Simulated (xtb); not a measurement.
xtb input (GFN2-xTB):

```bash
xtb mol.xyz --gfn 2 --sp --chrg 0 --uhf 2
```
mol.xyz:
```
2

Sb    -0.00000000    -0.00000000    -0.29060480
F      0.00000000     0.00000000     1.64676052
```

Output:

```
           -------------------------------------------------
          |                Calculation Setup                |
           -------------------------------------------------

           -------------------------------------------------
          |                 G F N 2 - x T B                 |
           -------------------------------------------------

        Reference                      10.1021/acs.jctc.8b01176
      * Hamiltonian:
        H0-scaling (s, p, d)           1.850000    2.230000    2.230000
        zeta-weighting                 0.500000
      * Dispersion:
        s8                             2.700000
        a1                             0.520000
        a2                             5.000000
        s9                             5.000000
      * Repulsion:
        kExp                           1.500000    1.000000
        rExp                           1.000000
      * Coulomb:
        alpha                          2.000000
        third order                    shell-resolved
        anisotropic                    true
        a3                             3.000000
        a5                             4.000000
        cn-shift                       1.200000
        cn-exp                         4.000000
        max-rad                        5.000000

          ...................................................
          :                      SETUP                      :
          :.................................................:
          :  # basis functions                  14          :
          :  # atomic orbitals                  13          :
          :  # shells                            5          :
          :  # electrons                        12          :
          :  max. iterations                   250          :
          :  Hamiltonian                  GFN2-xTB          :
          :  restarted?                      false          :
          :  GBSA solvation                  false          :
          :  PC potential                    false          :
          :  electronic temp.          300.0000000     K    :
          :  accuracy                    1.0000000          :
          :  -> integral cutoff          0.2500000E+02      :
          :  -> integral neglect         0.1000000E-07      :
          :  -> SCF convergence          0.1000000E-05 Eh   :
          :  -> wf. convergence          0.1000000E-03 e    :
          :  Broyden damping             0.4000000          :
          :  net charge                          0          :
          :  unpaired electrons                  2          :
          ...................................................

 iter      E             dE          RMSdq      gap      omega  full diag
   1     -6.9622540 -0.696225E+01  0.437E+00    3.06       0.0  T
   2     -6.9624951 -0.241106E-03  0.251E+00    3.05       1.0  T
   3     -6.9625563 -0.611619E-04  0.534E-01    3.07       1.0  T
   4     -6.9625629 -0.660336E-05  0.162E-01    3.08       1.0  T
   5     -6.9625631 -0.248698E-06  0.549E-02    3.08       1.3  T
   6     -6.9625634 -0.263674E-06  0.179E-02    3.08       4.0  T
   7     -6.9625634 -0.174443E-07  0.659E-04    3.08     107.2  T
   8     -6.9625634 -0.665157E-11  0.234E-04    3.08     301.7  T

   *** convergence criteria satisfied after 8 iterations ***

         #    Occupation            Energy/Eh            Energy/eV
      -------------------------------------------------------------
         1        2.0000           -0.8335594             -22.6823
         2        2.0000           -0.7212657             -19.6266
         3        2.0000           -0.4672925             -12.7157
         4        2.0000           -0.4671664             -12.7122
         5        2.0000           -0.4671664             -12.7122
         6        1.0000           -0.3156347              -8.5889
         7        1.0000           -0.3156347              -8.5889 (HOMO)
         8                         -0.2025776              -5.5124 (LUMO)
         9                         -0.0291602              -0.7935
        10                         -0.0291602              -0.7935
        11                          0.0165683               0.4508
        12                          0.0165683               0.4508
        13                          0.3622777               9.8581
      -------------------------------------------------------------
                  HL-Gap            0.1130571 Eh            3.0764 eV
             Fermi-level           -0.3252534 Eh           -8.8506 eV

 transition dipole moment (au) for excitation:           6           7
     X       Y       Z
  -0.0000   0.0000  -0.0000  total (au/Debye):    0.000   0.000
 dE (eV)             :    0.000
 oscillator strength :  0.87984E-47

 SCC (total)                   0 d,  0 h,  0 min,  0.005 sec
 SCC setup                      ...        0 min,  0.000 sec (  3.181%)
 Dispersion                     ...        0 min,  0.000 sec (  1.038%)
 classical contributions        ...        0 min,  0.000 sec (  0.574%)
 integral evaluation            ...        0 min,  0.001 sec ( 11.545%)
 iterations                     ...        0 min,  0.003 sec ( 55.289%)
 molecular gradient             ...        0 min,  0.001 sec ( 10.528%)
 printout                       ...        0 min,  0.001 sec ( 17.334%)

         :::::::::::::::::::::::::::::::::::::::::::::::::::::
         ::                     SUMMARY                     ::
         :::::::::::::::::::::::::::::::::::::::::::::::::::::
         :: total energy              -6.961140980207 Eh    ::
         :: gradient norm              0.037928452112 Eh/a0 ::
         :: HOMO-LUMO gap              3.076439276716 eV    ::
         ::.................................................::
         :: SCC energy                -6.962563387978 Eh    ::
         :: -> isotropic ES            0.029205511284 Eh    ::
         :: -> anisotropic ES          0.000585178866 Eh    ::
         :: -> anisotropic XC         -0.000695467994 Eh    ::
         :: -> dispersion             -0.000495974436 Eh    ::
         :: repulsion energy           0.001422407771 Eh    ::
         :: add. restraining           0.000000000000 Eh    ::
         :: total charge               0.000000000000 e     ::
         :::::::::::::::::::::::::::::::::::::::::::::::::::::

           -------------------------------------------------
          |                Property Printout                |
           -------------------------------------------------

    * Orbital Energies and Occupations

         #    Occupation            Energy/Eh            Energy/eV
      -------------------------------------------------------------
         1        2.0000           -0.8335594             -22.6823
         2        2.0000           -0.7212657             -19.6266
         3        2.0000           -0.4672925             -12.7157
         4        2.0000           -0.4671664             -12.7122
         5        2.0000           -0.4671664             -12.7122
         6        1.0000           -0.3156347              -8.5889
         7        1.0000           -0.3156347              -8.5889 (HOMO)
         8                         -0.2025776              -5.5124 (LUMO)
         9                         -0.0291602              -0.7935
        10                         -0.0291602              -0.7935
        11                          0.0165683               0.4508
        12                          0.0165683               0.4508
        13                          0.3622777               9.8581
      -------------------------------------------------------------
                  HL-Gap            0.1130571 Eh            3.0764 eV
             Fermi-level           -0.3252534 Eh           -8.8506 eV
Note: The following floating-point exceptions are signalling: IEEE_DENORMAL
normal termination of xtb

     #   Z          covCN         q      C6AA      α(0)
     1  51 Sb       0.719     0.329   431.893    41.452
     2   9 F        0.719    -0.329    12.662     4.202

 Mol. C6AA /au·bohr⁶  :        577.466861
 Mol. C8AA /au·bohr⁸  :      52259.983252
 Mol. α(0) /au        :         45.653533

Wiberg/Mayer (AO) data.
largest (>0.10) Wiberg bond orders for each atom

 ---------------------------------------------------------------------------
     #   Z sym  total        # sym  WBO       # sym  WBO       # sym  WBO
 ---------------------------------------------------------------------------
     1  51 Sb   1.139 --     2 F    1.139
     2   9 F    1.139 --     1 Sb   1.139
 ---------------------------------------------------------------------------

Topologies differ in total number of bonds
Writing topology from bond orders to xtbtopo.mol

molecular dipole:
                 x           y           z       tot (Debye)
 q only:        0.000       0.000      -1.203
   full:       -0.000       0.000      -1.323       3.362
molecular quadrupole (traceless):
                xx          xy          yy          xz          yz          zz
 q only:        1.542       0.000       1.542       0.000       0.000      -3.083
  q+dip:        1.803       0.000       1.803       0.000      -0.000      -3.606
   full:        1.828      -0.000       1.828       0.000      -0.000      -3.656

           -------------------------------------------------
          | TOTAL ENERGY               -6.961140980207 Eh   |
          | GRADIENT NORM               0.037928452112 Eh/α |
          | HOMO-LUMO GAP               3.076439276716 eV   |
           -------------------------------------------------

------------------------------------------------------------------------
------------------------------------------------------------------------
 total:
 SCF:
```
